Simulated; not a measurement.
The structure below was handed to an optimiser as a first guess. [C2H7Si]+, multiplicity 1.

```xyz
10

C     -1.6074     0.1970     0.1600
Si    -0.0111    -0.6757    -0.1625
C      1.6334     0.1756    -0.0946
H     -1.8117     1.0100    -0.5371
H     -2.4666    -0.4562     0.1391
H     -1.6709     0.7136     1.1466
H     -0.0354    -2.0786    -0.4387
H      1.9920     0.4111    -1.0642
H      2.4017    -0.4311     0.4325
H      1.5759     1.1344     0.4189
```
Charge +1, spin multiplicity 1.

Calculation: PBE0/def2-TZVP, unrestricted.

After 55 energy evaluations the energy has fallen by 0.173 eV and the intended bonds are there. The end point (C2v): minimum.

Final geometry:
Distances (Å): C1–Si2 1.814, C1–H4 1.099, C1–H5 1.098, C1–H6 1.090, Si2–C3 1.814, Si2–H7 1.476, C3–H8 1.098, C3–H9 1.099, C3–H10 1.090; angles (°): Si2–C1–H4 108.8, Si2–C1–H5 109.0, Si2–C1–H6 113.5, H4–C1–H5 105.6, H4–C1–H6 109.8, H5–C1–H6 109.9, C1–Si2–C3 125.8, C1–Si2–H7 117.1, C3–Si2–H7 117.1, Si2–C3–H8 109.2, Si2–C3–H9 108.6, Si2–C3–H10 113.5, H8–C3–H9 105.6, H8–C3–H10 110.0, H9–C3–H10 109.6.

No other multiplicity that converged ends lower. At the end point <S²> = 0.00. Bonds are judged by distance (1.2 times the sum of covalent radii, 1.32 for bridging hydrogen, 1.5 where pieces are held stiffly; atoms across a flat four-ring of two O, N, S or halogen bridges, and doubly bridged s-block atoms, are not joined).
